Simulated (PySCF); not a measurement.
Radon: a sound run and one with changed settings

Sound run: Rn⁺ [Xe] 4f14 5d10 6s2 6p5, Rn²⁺ [Xe] 4f14 5d10 6s2 6p4. Computed with PySCF 2.14 in cc-pVDZ-PP with ECP60MDF, with scalar relativity through the core potential. The sound run starts from symmetry-adapted Hartree-Fock orbitals and uses a fine grid where one is needed.

Changed run: radial step 1.2 in ln r (0.13 in the sound run). This setting is unsound on purpose.

```
species  method  sound run (hartree)  changed run (hartree)  converged
    Rn⁺     UHF           -287.13787             -287.13787        yes
    Rn⁺   B3LYP           -288.35144             -282.31120        yes
    Rn⁺     LDA           -287.91820             -280.38310        yes
   Rn²⁺     UHF           -286.44267             -286.44267        yes
   Rn²⁺   B3LYP           -287.61496             -281.74963        yes
   Rn²⁺     LDA           -287.17499             -279.85175        yes
```

Ionisation energy of Rn⁺:

```
method  sound run (eV)  changed run (eV)
   UHF          18.917            18.917
 B3LYP          20.041            15.281
   LDA          20.224            14.459
```

A coarse radial grid mis-integrates the density and the exchange-correlation energy, with errors of either sign; Hartree-Fock needs no grid.

For comparison, NIST gives 18.99 ± 0.06 eV between the lowest levels.

Timing: 14 of the runs behind this (PySCF) took 0.05 to 0.43 s of wall time each (median 0.08 s), on one thread of Arm Neoverse V1. The hosts were shared with other jobs. Work shared with other runs, such as the integrals, isn't counted.
